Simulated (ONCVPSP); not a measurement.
**Building the ONCV potential for vanadium (V) (PBE, scalar-relativistic).**

| Item | Value |
| --- | --- |
| Element | vanadium |
| Generator | ONCVPSP 4.0.1 |
| Type | optimised norm-conserving Vanderbilt (ONCV) |
| Functional | PBE |
| Relativity | scalar-relativistic |
| Frozen core | [Ne] 3s2 |
| Valence charge | 11 |
| Reference configuration | 3p6 3d3 4s2 |
| Partial waves | 4s: rc 2.35 bohr, ncon 3, nbas 7, qcut 3.3 1/bohr, 2 projectors, debl 3.9 Ha; 3p: rc 1.00 bohr, ncon 4, nbas 7, qcut 6.7 1/bohr, 3 projectors, debl 0.9 Ha; 3d: rc 1.85 bohr, ncon 4, nbas 8, qcut 8.2 1/bohr, 1 projector |
| Local potential | polynomial inside 0.85 bohr (lpopt 5, dvloc0 3 Ha) |
| Core correction | Teter function fitted to the true core (icmod 2), fcfact 0.35 |

In the p channel the program set the typed energies aside and used -1.618, 0.250, 1.150 Ha.

All-electron outer shells of the reference configuration (PBE, scalar-relativistic, ld1.x):

```json
{"shell": "3s", "level (eV)": "-70.24", "outermost node (bohr)": "0.38", "outermost maximum (bohr)": "0.82"}
{"shell": "3p", "level (eV)": "-44.04", "outermost node (bohr)": "0.35", "outermost maximum (bohr)": "0.84"}
{"shell": "3d", "level (eV)": "-5.16", "outermost node (bohr)": "–", "outermost maximum (bohr)": "0.90"}
{"shell": "4s", "level (eV)": "-4.70", "outermost node (bohr)": "1.17", "outermost maximum (bohr)": "2.76"}
```

(1) Estimate the cutoffs (Ha) at which the residual kinetic energy of the hardest occupied pseudo-wave falls to 1 and 0.1 mHa per electron.

(2) What does a ghost test show?

(3) Which valence shell sets the plane-wave cutoff?

## Answers

(1) 35 Ha and 130 Ha.

(2) Ghosts flagged at negative energy: s at -77.6 eV, p at -1111.1 eV; no localised positive-energy state flagged. A true bound ghost makes a file unfit for plane-wave use.

(3) 3p: 35 Ha for 1 mHa per electron, against 27 Ha for 3d.

Its largest configuration-test error is +190 meV (3p6 3d2 4s0). 1 of 4 tests not solved or not reliable.

Time and hardware: the ONCVPSP run behind this needed 4.7 s (wall time) on one thread (processor not recorded).
